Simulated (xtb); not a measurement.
C6H13O, doublet, geometry from GFN2-xTB; GFN2-xTB with ALPB(water) in xtb.

Starting point, a job that works:

Input for xtb:
```
$ xtb mol.xyz --gfn 2 --chrg 0 --uhf 1 --alpb water --json

# file mol.xyz
20

C      2.20582675     0.82958064    -0.25488535
C      1.23746100    -0.18415323     0.23702267
O      1.63216918    -1.06245548     1.23123632
C      0.03797988    -0.58907013    -0.53732483
C     -1.13647859     0.40658132    -0.40632096
C     -2.28612142    -0.01360284    -1.31650186
C     -1.59950879     0.48964260     1.04394213
H      1.69488421     1.55194552    -0.88582628
H      3.01370426     0.37941866    -0.85038058
H      2.67500820     1.36583067     0.57402247
H      2.45240173    -0.74759588     1.62503188
H     -0.28734930    -1.56502662    -0.17405392
H      0.28575508    -0.67842582    -1.60275919
H     -0.78437523     1.39583859    -0.71914719
H     -3.11339861     0.68818257    -1.23477795
H     -2.64653767    -1.00181282    -1.03857401
H     -1.96521141    -0.04500273    -2.35564818
H     -0.76836176     0.76705732     1.68769019
H     -2.38905019     1.22979960     1.15481320
H     -1.97977593    -0.47443534     1.37412804
```

It converges to -23.48545 Eh.

Edit:
```diff
-$ xtb mol.xyz --gfn 2 --chrg 0 --uhf 1 --alpb water --json
+$ xtb mol.xyz --gfn 2 --chrg 0 --uhf 2 --alpb water --json
```

Problem. What does the program do after this edit?

Solution. --uhf was given the multiplicity, not the number of unpaired electrons. The program accepts it and gives the same energy as the correct input, -23.48545 Eh, so here the slip does no harm.

Edit:
```diff
-H     -1.97977593    -0.47443534     1.37412804
+H    -1,97977593   -0.47443534    1.37412804
```

Problem. Predict the outcome of the edited job.

Solution. A coordinate of atom 20 has a decimal comma. The run ends without an error, but with the wrong result: -23.40297 Eh against -23.48545 Eh for the correct input (51.75 kcal/mol). Signs: gap 6.35 eV in place of 8.51 eV; gradient norm 0.137 Eh/bohr in place of 0.006 Eh/bohr.

Edit:
```diff
 # file mol.xyz
-20
+21
+H    -1.97977593   -0.47443534    1.37412804
```

Problem. Predict the outcome of the edited job.

Solution. The line of atom 20 was pasted twice. The program stops before any SCF cycle: `-1- Found *very* short distance of  0.000E+00 for H20-H21`.

Edit:
```diff
 20
-
```

Problem. What happens when this is run?

Solution. The XYZ file lacks its comment line. The program stops before any SCF cycle: `-1- Error: Atom number missmatch in xyz file`.
